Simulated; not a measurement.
Dispersion coefficients C6 (hartree bohr^6) between ground-configuration atoms and ions, from the Casimir-Polder integral (3/pi) of alpha_A(iw) alpha_B(iw). Method: scalar-relativistic Kohn-Sham, LDA (Slater exchange, Perdew-Wang correlation), spin-polarised, spherical densities, finite nucleus; open shells are filled with parallel spins first (spin-orbit coupling, left out, can overturn this in heavy ions); Fermi nuclear charge, rms radius of each element as measured or else 0.836 A^(1/3) + 0.57 fm; computed with a radial shooting solver on a logarithmic mesh with Libxc functionals. Response by self-consistent Sternheimer equations with the Hartree and adiabatic LDA kernel, the relativistic mass of each level held fixed and spin-orbit coupling left out. For heavy and open-shell atoms this level of theory can miss by tens of per cent.

| C6 | He | Kr+ | Lu+ | Ca+ | O2+ | Rb+ | Cf3+ | Pm2+ |
|---|---|---|---|---|---|---|---|---|
| He | 1.865 |  |  |  |  |  |  |  |
| Kr+ | 11.18 | 67.49 |  |  |  |  |  |  |
| Lu+ | 27.17 | 169.7 | 539.4 |  |  |  |  |  |
| Ca+ | 21.70 | 137.2 | 484.8 | 463.1 |  |  |  |  |
| O2+ | 2.064 | 12.29 | 29.21 | 23.13 | 2.314 |  |  |  |
| Rb+ | 10.36 | 62.24 | 152.8 | 122.4 | 11.44 | 57.59 |  |  |
| Cf3+ | 9.842 | 58.20 | 134.5 | 105.3 | 11.17 | 54.50 | 54.53 |  |
| Pm2+ | 10.68 | 63.90 | 158.4 | 129.2 | 11.92 | 59.31 | 57.31 | 61.90 |

Static polarisabilities (bohr^3): He ([He]) 1.658, Kr+ ([Ar] 3d10 4s2 4p5) 10.92, Lu+ ([Xe] 4f14 6s2) 55.40, Ca+ ([Ar] 4s1) 67.69, O2+ ([He] 2s2 2p2) 1.731, Rb+ ([Kr]) 9.461, Cf3+ ([Rn] 5f9) 7.644, Pm2+ ([Xe] 4f5) 11.45. The combination rule 2 Ca Cb / ((alpha_b/alpha_a) Ca + (alpha_a/alpha_b) Cb) gives 54.88 for Cf3+-Pm2+, against 57.31 from the integral.

Time and hardware: 8 timed runs behind this took 0.17 to 2.4 s of wall time each (median 0.9 s), on one thread (processor not recorded).
